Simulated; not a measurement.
Reactions of BFH₂S (`FBS`).

Calculated with an electronic-structure code (gas phase, PBE0-D4/def2-TZVP geometries, no zero-point term in ΔE). CBS: MP2 limit from def2 TZ/QZ plus the TZ coupled-cluster correction, frozen cores. Small cases extrapolate CCSD(T) itself. Functionals use def2-TZVPP. B3LYP here is the variant with VWN-RPA as its local correlation; programs differ in this. Open shells (•) are unrestricted, without spin–orbit coupling. Spin–orbit coupling would lower the free atoms: a little for F. Bonds to Se are less sure, by a few kJ/mol each and by 10 to 20 or more in all where they break to atoms, as the def2 sets lack core-valence functions. Scalar relativity is left out up to krypton. Each species was taken in one conformer, which may not be the lowest.

```
                               reaction  CCSD(T)/CBS(def2) (kJ/mol)
       `FBS` + `[OH]`• → `F[B]S`• + H₂O                         -67
              `FBS` + H₂O → `OBS` + H–F                           ?
      `FBS` + `[CH3]`• → `F[B]S`• + CH₄                         -11
                  `FBS` → `[BH]S`• + F•                         701
 `FBS` + `C#C[SeH]` → `C#C[Se]BF` + H₂S                           7
          `FBS` + `CCF` → `FCCBS` + H–F                         123
`FBS` + `O[SiH2]S` → `O[SiH2]SBF` + H₂S                           4
`FBS` + `C[SiH2]O` → `O[SiH2]CBS` + H–F                           ?
```

(1) Fill in the missing values. (An estimate is asked.)

Largest T1 diagnostic: 0.018, for `[BH]S`•.

Extrapolated directly: `FBS` + `[OH]`• → `F[B]S`• + H₂O; `FBS` + `[CH3]`• → `F[B]S`• + CH₄; `FBS` → `[BH]S`• + F•.

## Answers

(1) Computed: `FBS` + H₂O → `OBS` + H–F: +7.7 kJ/mol; `FBS` + `C[SiH2]O` → `O[SiH2]CBS` + H–F: +105.8 kJ/mol.

Wall-clock times of runs on species here (2 to 12 atoms): PBE0-D4/def2-TZVPP single point (18 runs), 0.15 to 4.7 s each on 2 to 4 threads; PBE0-D4/def2-TZVP relaxation (18 runs), 0.6 to 41 s each on 2 to 4 threads; CCSD(T)/def2-TZVPP single point (18 runs), 0.25 s to 2.6 min each on 2 to 4 threads; PBE0-D4/def2-TZVP vibrational analysis (15 runs), 0.8 s to 2.8 min each on 2 threads. They ran on various AMD EPYC, Arm Neoverse and Intel Xeon processors (where recorded). Some hosts were shared, so the times are rough. The program was a development build.
